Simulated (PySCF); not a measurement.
Isomers of C3H12OSi3, mass 148.020 u with the commonest isotopes. Computed with PBE0/pcSseg-1 in PySCF (dipole) on a GFN2-xTB geometry, gas phase. One conformer each, none proved a minimum here; rigid rotors.

Question: Order these by radius of gyration √(Σ m r²/M), smallest first.
A. `[CH3:1][C:2](=[O:3])[Si:4]([CH3:5])([SiH3:6])[SiH3:7]` with C1–C2–Si4–C5 -168°
B. `[CH2:1]=[CH:2][CH2:3][SiH2:4][SiH2:5][O:6][SiH3:7]` with C1–C2–C3–Si4 -102°, C2–C3–Si4–Si5 -57°, C3–Si4–Si5–O6 173°, Si4–Si5–O6–Si7 -87°
C. `[CH3:1][C@H:2]1[CH2:3][SiH2:4][O:5][SiH2:6][SiH2:7]1` with C1–C2–C3–Si4 59°, C2–C3–Si4–O5 40°, C3–Si4–O5–Si6 -9°, Si4–O5–Si6–Si7 5°
D. `[O:1]=[CH:2][CH2:3][CH2:4][SiH2:5][SiH2:6][SiH3:7]` with O1–C2–C3–C4 16°, C2–C3–C4–Si5 -48°, C3–C4–Si5–Si6 99°, C4–Si5–Si6–Si7 -14°

Answer: C (1.965 Å), D (2.157 Å), A (2.186 Å), B (2.651 Å).

Question: Order these by rotational constant C, largest first.
A. `[CH3:1][C:2](=[O:3])[Si:4]([CH3:5])([SiH3:6])[SiH3:7]` with C1–C2–Si4–C5 -168°
B. `[CH3:1][C@H:2]1[CH2:3][SiH2:4][O:5][SiH2:6][SiH2:7]1` with C1–C2–C3–Si4 59°, C2–C3–Si4–O5 40°, C3–Si4–O5–Si6 -9°, Si4–O5–Si6–Si7 5°
C. `[O:1]=[CH:2][CH2:3][CH2:4][SiH2:5][SiH2:6][SiH3:7]` with O1–C2–C3–C4 16°, C2–C3–C4–Si5 -48°, C3–C4–Si5–Si6 99°, C4–Si5–Si6–Si7 -14°
D. `[CH2:1]=[CH:2][CH2:3][SiH2:4][SiH2:5][O:6][SiH3:7]` with C1–C2–C3–Si4 -102°, C2–C3–Si4–Si5 -57°, C3–Si4–Si5–O6 173°, Si4–Si5–O6–Si7 -87°

Answer: B (991.4 MHz), A (911.9 MHz), C (812.5 MHz), D (520.1 MHz).

Question: Order these by rotational constant B, smallest first.
A. `[CH2:1]=[CH:2][CH2:3][SiH2:4][SiH2:5][O:6][SiH3:7]` with C1–C2–C3–Si4 -102°, C2–C3–Si4–Si5 -57°, C3–Si4–Si5–O6 173°, Si4–Si5–O6–Si7 -87°
B. `[CH3:1][C:2](=[O:3])[Si:4]([CH3:5])([SiH3:6])[SiH3:7]` with C1–C2–Si4–C5 -168°
C. `[CH3:1][C@H:2]1[CH2:3][SiH2:4][O:5][SiH2:6][SiH2:7]1` with C1–C2–C3–Si4 59°, C2–C3–Si4–O5 40°, C3–Si4–O5–Si6 -9°, Si4–O5–Si6–Si7 5°
D. `[O:1]=[CH:2][CH2:3][CH2:4][SiH2:5][SiH2:6][SiH3:7]` with O1–C2–C3–C4 16°, C2–C3–C4–Si5 -48°, C3–C4–Si5–Si6 99°, C4–Si5–Si6–Si7 -14°

Answer: A (530.6 MHz), D (1051 MHz), B (1149 MHz), C (1582 MHz).

```
                      SMILES  point group  Ia (u·Å²)  Ib (u·Å²)  Ic (u·Å²)      κ  μa (D)  μb (D)  μc (D)
C[C@H]1C[SiH2]O[SiH2][SiH2]1           C1     314.01     319.37     509.75   0.91    0.92    1.16    0.19
     C=CC[SiH2][SiH2]O[SiH3]           C1     156.88     952.45     971.65  -0.99    0.16    0.00    0.02
     O=CCC[SiH2][SiH2][SiH3]           C1     274.63     480.67     622.04  -0.54    3.06    1.60    0.92
 CC(=O)[Si](C)([SiH3])[SiH3]           C1     420.03     439.88     554.18   0.63    1.41    0.05    1.05
```

Cost: 4 timed runs behind this (PBE0/pcSseg-1 NMR shielding; inputs of 19 atoms) took 44 to 83 s of wall time each, on one thread of Arm Neoverse N1 or Arm Neoverse V1. The hosts were shared with other jobs, which can slow a run.
